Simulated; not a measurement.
Reaction (ligand exchange at a B–S bond): `B[S][GeH3]` + `FC1N[SiH2]1` → `BN1[SiH2]C1F` + `[SH][GeH3]`

Isolated molecules relaxed with PBE0-D4/def2-TZVP; ΔE leaves out vibrations. CCSD(T)/CBS adds triple-zeta CCSD(T) − MP2 to the extrapolated MP2 energy (def2 sets, frozen cores). For Ge outer-core shells are correlated without core-valence functions, which leaves a few kJ/mol of doubt a bond. Scalar relativity is left out up to krypton.

| species | HF/def2-TZVPP energy (Eh) |
| --- | --- |
| `B[S][GeH3]` | -2500.54225 |
| `FC1N[SiH2]1` | -483.06064 |
| `BN1[SiH2]C1F` | -508.36530 |
| `[SH][GeH3]` | -2475.25657 |

(1) Work out ΔE.

Largest T1 diagnostic among the species: 0.014.

## Answers

(1) ΔE = (-508.36530) + (-2475.25657) − (-2500.54225) − (-483.06064) = -0.01898 Eh = -49.8 kJ/mol. CCSD(T)/CBS gives -35.6 kJ/mol.

In def2-TZVPP, CCSD(T) changes the Hartree–Fock value by +12.1 kJ/mol (the triples alone add +2.5 kJ/mol) and MP2 changes it by +13.9 kJ/mol.

Wall times of runs on species here (6 to 10 atoms): PBE0-D4/def2-TZVPP single point (4 runs), 1.6 to 3.7 s each on 2 to 4 threads; PBE0-D4/def2-TZVP vibrational analysis (3 runs), 33 s to 1.7 min each on 2 threads. The processor was Arm Neoverse V1 (where recorded). Some hosts were shared, and the program was a development build.
